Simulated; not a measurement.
All-electron atom: O in [He] 2s2 2p4.

Method: Dirac Kohn-Sham, BP86, spin-unpolarised, spherical densities, finite nucleus; open shells fill j = l - 1/2 first; Fermi nuclear charge, rms radius 2.6991 fm; computed with a radial shooting solver on a logarithmic mesh with Libxc functionals.

Energy parts (eV):
part                     energy
total                 -2043.025
kinetic                2040.282
electron-nucleus      -4847.975
Hartree                 992.068
exchange-correlation   -227.400

Orbitals (lengths in bohr, moments of r in powers of bohr; r(max) is where P^2 peaks):
\begin{tabular}{lrrrr}
orbital & occ. & eigenvalue (eV) & r(max) & <r^4> \\ \hline
1s1/2 & 2 & -515.2078 & 0.1291 & 0.007583 \\
2s1/2 & 2 & -24.0519 & 0.8702 & 5.032 \\
2p1/2 & 2 & -9.1459 & 0.8168 & 12.05 \\
2p3/2 & 2 & -9.1093 & 0.8180 & 12.14 \\
\end{tabular}

The highest occupied level is 2p3/2 at -9.109 eV. Summed over all electrons, <r^2> = 11.75 bohr^2, which gives a Langevin (diamagnetic) susceptibility term of -9.31 x 10^-6 cm^3/mol.

The run behind this took 0.03 s of wall time on one thread (processor not recorded).
